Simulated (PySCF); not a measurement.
## Spinor energies of Bh⁶²⁺ (bohrium, charge +62)

Start: [Kr] 4d9; 4d3/2 filled at m_j = -1/2, +1/2, +3/2; 4d5/2 filled at m_j = -5/2, -3/2, -1/2, +1/2, +3/2, +5/2. Calculated with PySCF 2.14 in an uncontracted even-tempered set (16 s from 11 bohr⁻², ratio 2.8; 14 p from 15 bohr⁻², ratio 2.8; 9 d from 15 bohr⁻², ratio 2.8; 3 f from 61 bohr⁻², ratio 3): generalised Hartree-Fock with the X2C-1e Hamiltonian and a Gaussian nucleus; one run each with spin-orbit coupling (SO) screened by Boettger's factors, then bare. This is a chosen level, not necessarily the ground level.

| spinor shell | electrons | ε, screened SO (eV) | ε, bare SO (eV) | weight of nominal j (bare SO) | rms radius, bare SO (bohr) |
| --- | --- | --- | --- | --- | --- |
| 1s1/2 | 2 | -173427.3 | -173416.4 | 1.000 | 0.0118 |
| 2s1/2 | 2 | -37508.9 | -37505.4 | 1.000 | 0.0484 |
| 2p1/2 | 2 | -36470.2 | -36657.5 | 1.000 | 0.0396 |
| 2p3/2 | 4 | -28106.7 | -28072.1 | 1.000 | 0.0515 |
| 3s1/2 | 2 | -12532.9 | -12531.8 | 1.000 | 0.124 |
| 3p1/2 | 2 | -12059.1 | -12103.3 | 1.000 | 0.116 |
| 3p3/2 | 4 | -9994.8 | -9986.0 | 1.000 | 0.139 |
| 3d3/2 | 4 | -9302.9 | -9327.9 | 1.000 | 0.118 |
| 3d5/2 | 6 | -8928.9 | -8914.1 | 1.000 | 0.124 |
| 4s1/2 | 2 | -5645.7 | -5645.4 | 1.000 | 0.255 |
| 4p1/2 | 2 | -5421.6 | -5436.1 | 1.000 | 0.252 |
| 4p3/2 | 4 | -4742.9 | -4740.0 | 1.000 | 0.292 |
| 4d3/2 | 3 | -4431.8 | -4440.2 | 1.000 | 0.273 |
| 4d5/2 | 6 | -4306.5 | -4301.6 | 1.000 | 0.284 |

```tsv
quantity	screened SO	bare SO
E (hartree)	-38677.15230	-38689.75862
M_J	3/2	3/2
⟨J²⟩	3.750	3.750
⟨L²⟩	6.495	6.522
⟨S²⟩	1.245	1.271
```

Each row is a mean over spinors that exchange with the open shell spreads, by up to 20.960 eV (4p1/2).

Breit and QED terms are absent; they matter most for the inner s and p1/2 levels.

Densities and radii are taken from the X2C orbitals without a picture-change correction, which distorts them close to the nucleus.
